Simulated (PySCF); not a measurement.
Job file and geometry (Å, from GFN2-xTB) of an NMR shielding run on SMILES C=C=C(C#[C][GeH3])C(=O)O, C$_{6}$H$_{6}$GeO$_{2}$, GIAO PBE0/pcSseg-1 NMR shielding, non-relativistic, gas phase (PySCF 2.14.0, density-fitted response routines); density fitting, a coarse starting grid and PySCF grid level 2 are the driver's defaults:

```
$ OMP_NUM_THREADS=1 python probes_run.py task.json out

{"job": {"kind": "nmr", "xc": "PBE0", "basis": "pcSseg-1"}, "charge": 0, "multiplicity": 1}
C     -2.204230     2.170776    -0.189174
C     -1.530151     1.077423    -0.102685
C     -0.855135    -0.048501    -0.009573
C      0.561831    -0.086981     0.001510
C      1.768605    -0.155696     0.017329
Ge     3.650760    -0.279462     0.042684
C     -1.558477    -1.352704     0.095622
O     -1.022042    -2.425085     0.182209
O     -2.894575    -1.207347     0.086236
H     -2.499596     2.584819    -1.140333
H     -2.507029     2.720269     0.688212
H      4.069134    -1.518007    -0.670455
H      4.214175     0.921680    -0.641158
H      4.119319    -0.316146     1.457818
H     -3.317003    -2.077048     0.159846
```

Question: What does the program print?

Answer: 
```
coarse grid: 63688 points
cycle   1  E = -2458.4033707366  dE =  9.801e-01  |g| = 1.285e+00  |ddm| = 4.427e+00
cycle   2  E = -2457.9449578264  dE =  4.584e-01  |g| = 1.982e+00  |ddm| = 3.621e+00
cycle   3  E = -2458.5707670875  dE = -6.258e-01  |g| = 5.236e-01  |ddm| = 3.090e+00
cycle   4  E = -2458.6212516977  dE = -5.048e-02  |g| = 1.282e-01  |ddm| = 5.864e-01
cycle   5  E = -2458.6233892966  dE = -2.138e-03  |g| = 6.887e-02  |ddm| = 1.239e-01
cycle   6  E = -2458.6243695894  dE = -9.803e-04  |g| = 2.043e-02  |ddm| = 6.175e-02
cycle   7  E = -2458.6244631406  dE = -9.355e-05  |g| = 5.915e-03  |ddm| = 2.010e-02
cycle   8  E = -2458.6244691007  dE = -5.960e-06  |g| = 1.455e-03  |ddm| = 5.777e-03
final grid: 134936 points
cycle   9  E = -2458.6244892194  dE =  5.618e-07  |g| = 2.198e-03  |ddm| = 4.195e-03
cycle  10  E = -2458.6244870544  dE =  2.165e-06  |g| = 3.832e-03  |ddm| = 5.604e-03
cycle  11  E = -2458.6244902154  dE = -3.161e-06  |g| = 4.213e-04  |ddm| = 3.845e-03
cycle  12  E = -2458.6244902517  dE = -3.629e-08  |g| = 1.281e-04  |ddm| = 4.645e-04
cycle  13  E = -2458.6244902557  dE = -4.046e-09  |g| = 1.092e-05  |ddm| = 1.095e-04
cycle  14  E = -2458.6244902557  dE = -1.228e-11  |g| = 6.062e-06  |ddm| = 1.621e-05
converged SCF energy = -2458.6244902557

GIAO shielding tensors (ppm)
atom      isotropic    diamagn.    paramagn.     s11        s22        s33       span
  0 C      102.564     264.182    -161.618     11.116    128.824    167.753    156.637
  1 C      -52.140     259.314    -311.454    -76.268    -53.413    -26.739     49.530
  2 C       96.679     257.437    -160.759     36.420    115.377    138.240    101.821
  3 C       82.986     253.849    -170.864    -15.637    -14.395    278.990    294.627
  4 C       85.107     270.276    -185.169     14.099     22.211    219.011    204.912
  5 Ge    1610.903    2755.369   -1144.466   1576.728   1585.733   1670.247     93.519
  6 C       18.037     246.349    -228.312    -84.993     63.053     76.052    161.046
  7 O     -115.459     402.891    -518.350   -376.865   -244.037    274.524    651.390
  8 O      128.844     387.625    -258.781    -21.752    149.458    258.827    280.579
  9 H       26.122      29.516      -3.394     24.293     24.639     29.433      5.140
 10 H       26.116      29.599      -3.483     24.304     24.627     29.418      5.114
 11 H       27.659      28.301      -0.642     20.674     22.966     39.337     18.664
 12 H       27.761      28.467      -0.705     20.754     23.040     39.490     18.737
 13 H       27.689      28.352      -0.663     20.738     22.922     39.408     18.670
 14 H       25.563      28.212      -2.649     20.084     22.554     34.053     13.969
```

Relativistic effects, spin–orbit coupling among them, are left out; they matter for Ge and for the light atoms bonded to it.

Size and cost of the density-fitted run: 207 basis functions, 73 s wall time on 1 thread of an Arm Neoverse N1, shared host; peak memory 1 GiB.
